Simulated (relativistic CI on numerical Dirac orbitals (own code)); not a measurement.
# Radial parameters of Mt¹⁰⁰⁺

These numbers are calculated, not measured: Dirac-Coulomb-Breit CI, orbitals from a KLI potential per configuration, a model potential for QED, unscaled Slater integrals (own radial code, finite nucleus).

Slater integrals F^k, G^k are unscaled and averaged over j, outside the closed core 1s2; ζ comes from projecting the Hamiltonian with its Breit term on Σ l·s of the shell.

- 2s²2p⁵: ζ(2p) = 5.0949e+07 cm⁻¹; <r>(2p) = 0.04081, <r^2>(2p) = 0.002099 (bohr units).
- 2s²2p⁴3s: F^2(2p,2p) = 2.1859e+06, ζ(2p) = 5.1341e+07, G^1(2p,3s) = 270030 cm⁻¹; <r>(2p) = 0.04066, <r^2>(2p) = 0.002083, <r>(3s) = 0.1036, <r^2>(3s) = 0.01244 (bohr units).
- 2s²2p⁴3p: F^2(2p,2p) = 2.1852e+06, ζ(2p) = 5.1353e+07, F^2(2p,3p) = 658200, G^0(2p,3p) = 302360, G^2(2p,3p) = 298850, ζ(3p) = 1.4665e+07 cm⁻¹; <r>(2p) = 0.04068, <r^2>(2p) = 0.002085, <r>(3p) = 0.1072, <r^2>(3p) = 0.01353 (bohr units).

Averages of the first 10 configurations, taken without configuration mixing, which lowers the lowest level and can move excited configurations by several eV; other configurations of the list can lie among them:

```tsv
Configuration	Parity	States	Average energy above the lowest level (eV)
2s²2p⁵	odd	6	3159.1
2s2p⁶	even	2	10355.4
2s²2p⁴3s	even	30	24049.2
2s²2p⁴3p	odd	90	26120.4
2s²2p⁴3d	even	150	27581.4
2p⁶3s	even	2	38481.6
2p⁶3p	odd	6	40525.6
2s2p⁵3s	odd	24	31210.5
2p⁶3d	even	10	41990.2
2s²2p⁴4s	even	30	33124.3
```

Run time: the run behind this needed 0.44 s of wall time on one thread (processor not recorded).
